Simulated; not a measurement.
Species: Lu XLIII. Configuration: [Ar] 3d10 4p1 (not the ground configuration).

Method: Dirac Kohn-Sham, LDA (Slater exchange, Perdew-Wang correlation), spin-unpolarised, spherical densities, point nucleus; open shells fill j = l - 1/2 first; computed with a radial shooting solver on a logarithmic mesh with Libxc functionals.

Energy parts (eV):
part                      energy
total                 -364899.58
kinetic                409655.39
electron-nucleus      -841678.98
Hartree                 73059.00
exchange-correlation    -5934.99

Orbitals (lengths in bohr, moments of r in powers of bohr; <r^-3> diverges for s and p1/2):
orbital,occ.,eigenvalue (eV),<r^-3>,<r^4>
1s1/2,2,-65134.05,-,7.080e-07
2s1/2,2,-12720.70,-,0.0001067
2p1/2,2,-12244.12,-,0.00006463
2p3/2,4,-11122.53,14200,0.00009086
3s1/2,2,-4315.010,-,0.003687
3p1/2,2,-4108.074,-,0.003233
3p3/2,4,-3858.132,3309,0.004094
3d3/2,4,-3514.043,571.7,0.002714
3d5/2,6,-3458.498,493.7,0.002915
4p1/2,1,-2019.377,-,0.05096
4p3/2,0,-1935.214,1141,0.06031

The highest occupied level is 4p1/2 at -2019.4 eV. Summed over all electrons, <r^2> = 1.048 bohr^2, which gives a Langevin (diamagnetic) susceptibility term of -0.83 x 10^-6 cm^3/mol. The density falls to 0.001 e/bohr^3 at r = 0.93 bohr.

The calculation behind this needed 0.1 s of wall time on one thread (processor not recorded).
